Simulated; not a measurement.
Program: an electronic-structure code.

The input (input.yaml):

```yaml
crystal:
  lattice:
    - [-2.29, -3.966396, 0.0]
    - [3.435, -1.983198, 0.0]
    - [0.0, 0.0, 7.17686]
  atoms:
    - { symbol: Be, position: [0.76367748, 0.56425883, 0.02668325] }
    - { symbol: Be, position: [0.39868101, 0.39129019, 0.3270214] }
    - { symbol: Be, position: [0.72399232, 0.28795938, 0.50273626] }
    - { symbol: Be, position: [0.59486942, 0.31102967, 0.80387837] }
    - { symbol: Be, position: [0.47451234, -0.11065255, 0.0024202] }
    - { symbol: Be, position: [0.19816208, 0.79569289, 0.22882337] }
    - { symbol: Be, position: [0.50776432, -0.22202446, 0.48729105] }
    - { symbol: Be, position: [0.25860499, 0.91566198, 0.7653089] }
    - { symbol: Be, position: [0.29531774, 0.36035876, 0.02960021] }
    - { symbol: Be, position: [-0.03971506, 0.3827483, 0.23739729] }
    - { symbol: Be, position: [0.06281947, 0.60829912, 0.47523846] }
    - { symbol: Be, position: [0.07763845, 0.40993575, 0.78428527] }
    - { symbol: Be, position: [-0.07691133, 0.03590283, -0.01776139] }
    - { symbol: Be, position: [0.70070077, 0.8832525, 0.24000849] }
    - { symbol: Be, position: [0.11219844, 0.10654002, 0.43135666] }
    - { symbol: Be, position: [0.81849438, 0.79018728, 0.70399217] }
    - { symbol: B, position: [0.36277232, 0.33269494, 0.59176708] }
basis:
  ecutwfc: 420.0
kpoints:
  mp_grid: { grid: [3, 3, 2] }
hamiltonian:
  xc: pbe
  dispersion: d3bj
scf:
  occupations: { method: fermi_dirac, width: 0.05 }
  lower_state_search: "off"
  max_iter: 88
md:
  timestep: 1.5
  n_steps: 25
  ensemble: nve
  temperature: 2100.0
  initial_velocities: maxwell_boltzmann
  seed: 929395
  friction: 0.01
```

Command:

```bash
$ dft run input.yaml --threads 1 --pin off --max-ram 3072MiB --backend cpu --events-out ev --progress --plain --runs-dir out
```

Q: What does the program answer?

A: The input was rejected before any iteration.

```
Error: invalid value for `md.friction`: only applies to ensemble: nvt_langevin or npt_langevin — drop it or switch ensemble
```

Cost: the PBE-D3(BJ) dynamics run behind this (17 atoms in its input) lasted 0.02 s of wall time on one thread of Arm Neoverse V1. The host was shared with other jobs. The program was a development build.
